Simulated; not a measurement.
Isolated molecules relaxed with PBE0-D4/def2-TZVP; ΔE leaves out vibrations. CCSD(T)/CBS adds triple-zeta CCSD(T) − MP2 to the extrapolated MP2 energy (def2 sets, frozen cores). DFT in def2-TZVPP. Elements past krypton have def2 core potentials. For Sn outer-core shells are correlated without core-valence functions, which leaves a few kJ/mol of doubt a bond. One conformer a species, not always the lowest.

`Cl[SiH]1C=C1` + `[OH][SnH2][F]` → `F[SiH]1C=C1` + `[OH][SnH2][Cl]`  (redistribution)

`Cl[SiH]1C=C1`:

Cartesian coordinates in Å:
```
Cl -0.481 1.491 2.069
Si 0.301 0.073 0.815
C -0.633 -0.618 -0.543
C 0.289 0.261 -0.962
H 1.337 -0.650 1.574
H -1.393 -1.219 -1.028
H 0.579 0.662 -1.926
```

`[OH][SnH2][F]`:

```xyz
6

O     0.167    1.017   -1.111
Sn   -0.285   -0.347    0.204
F     1.376   -1.216    0.625
H     0.786    1.678   -0.792
H    -0.787    0.338    1.678
H    -1.257   -1.471   -0.604
```

`F[SiH]1C=C1`:

Z-matrix (Å, degrees):
```
Si
C 1 1.780
C 1 1.780 2 44.5
F 1 1.595 2 122.3 3 105.0
H 1 1.472 2 125.7 3 -107.1
H 2 1.084 1 158.3 3 -176.8
H 3 1.084 1 158.3 2 176.8
```

`[OH][SnH2][Cl]`:

Z-matrix (Å, degrees):
```
Sn
Cl 1 2.330
O 1 1.952 2 106.7
H 1 1.693 2 109.1 3 113.1
H 1 1.702 2 106.1 3 -118.2
H 3 0.960 1 113.6 2 -53.4
```

| level | ΔE (eV) |
| --- | --- |
| BHLYP-D4 | -0.81 |
| ωB97X-V | -0.71 |
| PBE-QIDH | -0.75 |
| PBE0 | -0.72 |
| CCSD/def2-SVP | -0.69 |
| CCSD/def2-TZVPP | -0.78 |
| HF/def2-QZVPP | -0.88 |
| HF/CBS(def2) | -0.88 |

(1) What does CCSD(T)/CBS give? (Best estimate.)

Largest T1 diagnostic among the species: 0.014.

Answers

(1) The program gave: -0.74 eV. The listed levels differ from it by -0.07, 0.03, -0.01, 0.02, 0.05, -0.04, -0.14, -0.14 eV.

In def2-TZVPP, CCSD(T) changes the Hartree–Fock value by +0.13 eV (the triples alone add +0.03 eV) and MP2 changes it by +0.14 eV. From r2SCAN to r2SCAN0 (25 % exact exchange), in def2-TZVPP and without D4, ΔE moves by −0.05 eV.

CCSD(T)/CBS has its own doubt, a few kJ/mol and more with outer-core shells, so smaller differences from it don't rank the levels.

Wall-clock times of runs on species here (6 to 7 atoms): PBE0-D4/def2-TZVPP single point (4 runs), 1.4 to 2.6 s each; BHLYP-D4/def2-TZVPP single point (4 runs), 1.2 to 2.8 s each; PBE0-D4/def2-TZVP relaxation (4 runs), 10 to 24 s each; PBE0-D4/def2-TZVP vibrational analysis (4 runs), 44 to 92 s each. They ran on 2 threads of various AMD EPYC, Arm Neoverse and Intel Xeon processors (where recorded). Some hosts were shared, and the program was a development build.
